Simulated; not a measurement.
Reactions of CH₅OPS, SMILES `OCSP`.

Isolated molecules relaxed with PBE0-D4/def2-TZVP; ΔE leaves out vibrations. CCSD(T)/CBS is the MP2 limit (def2-TZVPP, def2-QZVPP) plus CCSD(T) − MP2 in def2-TZVPP, frozen cores. This one scheme is used for every species. Functionals use def2-TZVPP. For As, Se outer-core shells are correlated without core-valence functions, which leaves a few kJ/mol of doubt a bond. Scalar relativity is left out up to krypton. One conformer a species, not always the lowest.

```tsv
reaction	HF/CBS(def2) (kJ/mol)	PBE0-D4 (kJ/mol)	ωB97X-V (kJ/mol)	CCSD(T)/CBS(def2) (kJ/mol)
`OCSP` + `[NH2][AlH2]` → `OC[NH][AlH2]` + `PS`	-4	9	5	9
`OCSP` + `PBS` → `PBSP` + `OCS`	11	17	16	15
`OCSP` + `[SeH][SiH2][SeH]` → `P[Se][SiH2][SeH]` + `OCS`	-4	2	1	-1
`OCSP` + `O[AsH2]` → `PO[AsH2]` + `OCS`	11	44	30	34
`OCSP` + `F[SiH]([SiH3])C[SiH3]` → `F[SiH]([SiH3])P` + `OCSC[SiH3]`	45	39	40	41
`OCSP` + `N[SiH3]` → `[SiH3]NP` + `OCS`	17	40	30	34
`OCSP` + `BO[SiH2]C` → `C[SiH2]OP` + `BSCO`	57	58	55	57
`OCSP` + `O[SiH2]F` → `F[SiH2]OP` + `OCS`	6	43	29	34
`OCSP` + `O[SiH2]O` → `O[SiH2]OP` + `OCS`	7	42	29	34
```

Largest T1 diagnostic: 0.016, for `PBSP`.

Wall times of runs on species here: PBE0-D4/def2-TZVP vibrational analysis (21 runs), 15 s to 7.7 min each. They ran on 2 to 4 threads of various AMD EPYC, Arm Neoverse and Intel Xeon processors (where recorded). Some shared hosts; development build.
